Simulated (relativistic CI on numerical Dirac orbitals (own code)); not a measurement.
Slater and spin-orbit integrals, Rg XLIII

These numbers are calculated, not measured: Dirac-Coulomb-Breit CI, separate exchange-only KLI orbitals for each configuration, model QED, unscaled Slater integrals (own radial code, finite nucleus).

Slater integrals F^k, G^k are unscaled and averaged over j, outside the closed core [Kr] 4d10 4f14; ζ comes from projecting the Hamiltonian with its Breit term on Σ l·s of the shell.

- 5s²5p⁶5d: ζ(5d) = 127750 cm⁻¹; <r>(5d) = 0.5198, <r^2>(5d) = 0.3043 (bohr units).
- 5s²5p⁶5f: ζ(5f) = 24277 cm⁻¹; <r>(5f) = 0.5386, <r^2>(5f) = 0.3292 (bohr units).
- 5s²5p⁵5d²: ζ(5p) = 1.3008e+06, F^2(5d,5d) = 198130, F^4(5d,5d) = 137530, F^2(5p,5d) = 203340, G^1(5p,5d) = 248610, G^3(5p,5d) = 159470, ζ(5d) = 128160 cm⁻¹; <r>(5p) = 0.4813, <r^2>(5p) = 0.2603, <r>(5d) = 0.5196, <r^2>(5d) = 0.3041 (bohr units).

Task: Give the Racah parameters of the d shell in 5s²5p⁵5d².

Result: B = F²/49 − 5F⁴/441 = 2484 cm⁻¹ and C = 35F⁴/441 = 10915 cm⁻¹.

Averages of the first 10 configurations, taken without configuration mixing, which lowers the lowest level and can move excited configurations by several eV; other configurations of the list can lie among them:

```tsv
Configuration	Parity	States	Average energy above the lowest level (eV)
5s²5p⁶5d	even	10	25.2
5s²5p⁶5f	odd	14	258.8
5s²5p⁵5d²	odd	270	296.7
5s²5p⁶5g	even	18	467.3
5s²5p⁵5d5f	even	840	528.3
5s²5p⁶6s	even	2	335.2
5s5p⁶5d²	even	90	578.1
5s²5p⁵5d5g	odd	1080	737.0
5s²5p⁶6p	odd	6	463.4
5s5p⁶5d5f	odd	280	810.3
```

Timing: the run behind this took 2.2 s (wall time) on one thread of Arm Neoverse V1. The host was shared, so the time is rough.
